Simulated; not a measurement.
Isomers of CH6Cl2Si2, relaxed with PBE0-D4/def2-TZVP; electronic energies, one conformer each and not always the lowest. Functionals use def2-TZVPP; CBS adds triple-zeta CCSD(T) − MP2 to the MP2 limit of def2-TZVPP and def2-QZVPP.

(1) Order them by energy at frozen-core CCSD(T)/CBS, lowest first. (Estimate.)
A. `[SiH3]C([SiH3])(Cl)Cl`
B. `C[SiH2][SiH](Cl)Cl`
C. `C[Si]([SiH3])(Cl)Cl`

(2) How do B3LYP, PBE-D4, B2PLYP, B3LYP-D4 place them (kJ/mol, against `C[Si]([SiH3])(Cl)Cl`)? (An estimate is asked.)

Results:

(1) C (0.0 kJ/mol), B (12.3 kJ/mol), A (356.1 kJ/mol).

(2) The program gave:
| isomer | B3LYP | PBE-D4 | B2PLYP | B3LYP-D4 |
| --- | --- | --- | --- | --- |
| `[SiH3]C([SiH3])(Cl)Cl` | 361.8 | 356.4 | 359.3 | 356.3 |
| `C[SiH2][SiH](Cl)Cl` | 10.5 | 12.3 | 11.7 | 12.3 |

B3LYP here is the variant with VWN-RPA as its local correlation; programs differ in this.

Wall-clock times of runs on species here (11 atoms): PBE-D4/def2-TZVPP single point (3 runs), 1.9 to 3.4 s each; CCSD(T)/def2-TZVPP single point (3 runs), 51 s to 4 min each. They ran on 4 threads of Arm Neoverse V1 (where recorded). Some hosts were shared, and the program was a development build.
